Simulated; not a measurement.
A set of 12 reactions (redistribution), with CCSD(T)/CBS values in kJ/mol:

```tsv
reaction	ΔE
`[O]=[Ta]([OH])([F])[Cl]` + `COB(N)F` → `[NH2][Ta](=[O])([OH])[F]` + `COB(F)Cl`	68.6
`C[SiH2][Al]1[CH2][SiH2]1` + `PS` → `[SH][Al]1[CH2][SiH2]1` + `C[SiH2]P`	-123.8
`N[SiH](F)C[SiH3]` + `C#C[SiH2]S` → `N[SiH](F)S` + `C#C[SiH2]C[SiH3]`	-5.0
`O[Si]F` + `CCB(C)[SiH3]` → `CC[Si]O` + `CB(F)[SiH3]`	61.9
`C[SiH2][SiH]([AlH2])Cl` + `CO[SiH2]Cl` → `C[SiH2]O[SiH2]Cl` + `C[SiH]([AlH2])Cl`	-205.4
`[SiH3][AlH][Cl]` + `B[SiH2]C[SiH3]` → `[SiH3][CH2][AlH][Cl]` + `B[SiH2][SiH3]`	-20.6
`C[O][Zn][O][SiH3]` + `C=C[Si](N)(F)OC` → `C=C[Si](N)(F)O[SiH3]` + `C[O][Zn][O]C`	15.9
`CB(S)CF` + `[OH][GeH]([SiH3])[SH]` → `CB([SiH3])S` + `[OH][GeH]([SH])[CH2]F`	55.0
`C=[C](Cl)[AlH][SiH3]` + `[SiH3]SS[SiH3]` → `[SiH3][AlH][S][SiH3]` + `C=C(Cl)S[SiH3]`	-104.8
`[CH3][Al]1[CH2][SiH2]1` + `CC[Si]S` → `[SH][Al]1[CH2][SiH2]1` + `CC[Si]C`	5.0
`[OH][GeH]([F])[SiH2]Cl` + `[NH2][GeH2][NH2]` → `[NH2][GeH2][SiH2]Cl` + `[NH2][GeH]([OH])[F]`	-16.7
`[Br][Sn][Br]` + `COB(C)O` → `[CH3][Sn][Br]` + `COB(O)Br`	101.7
```

Program: an electronic-structure code. Geometries: PBE0-D4/def2-TZVP. ΔE: electronic, gas phase. CCSD(T)/CBS is the MP2 limit (def2-TZVPP, def2-QZVPP) plus CCSD(T) − MP2 in def2-TZVPP, frozen cores. This one scheme is used for every species. Functionals use def2-TZVPP. B3LYP here is the variant with VWN-RPA as its local correlation; programs differ in this. def2 core potentials past Kr. For Br, Ge, Sn, Ta outer-core shells are correlated without core-valence functions, which leaves a few kJ/mol of doubt a bond. Scalar relativity is left out up to krypton. One conformer a species, not always the lowest.

Question: Give the mean, mean absolute and largest difference (level minus CCSD(T)/CBS, kJ/mol) for: r2SCAN-D4, B3LYP-D4, ωB97X-V, ωB97M-V, B2PLYP, PBE, B3LYP, MP2/def2-TZVPP, CCSD(T)/def2-TZVPP, HF/def2-QZVPP, MP2/def2-QZVPP, HF/CBS(def2), MP2/CBS(def2), CCSD/CBS(def2). (Best estimate.)

Answer: the program gave:
| level | mean | mean absolute | largest |
| --- | --- | --- | --- |
| r2SCAN-D4 | 0.5 | 3.9 | 7.5 |
| B3LYP-D4 | 2.6 | 4.1 | 10.5 |
| ωB97X-V | 1.0 | 1.7 | 7.9 |
| ωB97M-V | 0.4 | 1.3 | 3.4 |
| B2PLYP | 1.1 | 2.1 | 5.5 |
| PBE | 3.8 | 7.5 | 30.2 |
| B3LYP | 3.4 | 5.2 | 12.6 |
| MP2/def2-TZVPP | -3.0 | 4.3 | -10.4 |
| CCSD(T)/def2-TZVPP | -1.5 | 2.3 | -7.8 |
| HF/def2-QZVPP | 2.2 | 6.6 | 16.6 |
| MP2/def2-QZVPP | -2.0 | 3.9 | -11.8 |
| HF/CBS(def2) | 2.2 | 6.6 | 16.8 |
| MP2/CBS(def2) | -1.5 | 3.8 | -12.2 |
| CCSD/CBS(def2) | 0.3 | 1.3 | -3.5 |

The largest T1 diagnostic in the set is 0.020, for `[NH2][Ta](=[O])([OH])[F]` (customary mark 0.02).

CCSD(T)/CBS is a level of theory with its own doubt, and the functionals carry their triple-zeta basis error, so these figures describe this set and don't rank the functionals.

Wall times of runs on species here (3 to 16 atoms): PBE0-D4/def2-TZVPP single point (47 runs), 0.9 to 9.5 s each on 2 to 4 threads, plus one NVIDIA H100 GPU for 3 of the runs; wB97X-V/def2-TZVPP single point (47 runs), 2.3 to 23 s each on 2 to 4 threads, plus one NVIDIA H100 GPU for 3 of the runs; CCSD(T)/def2-QZVPP single point (4 runs), 5 to 47 s each on 2 threads, plus one NVIDIA H100 GPU for 3 of the runs; PBE0-D4/def2-TZVP vibrational analysis (30 runs), 14 s to 6.8 min each on 2 to 4 threads, plus one NVIDIA H100 GPU for 2 of the runs. They ran on various AMD EPYC, Arm Neoverse and Intel Xeon processors (where recorded). Some hosts and some GPUs were shared, so the times are rough. The program was a development build.
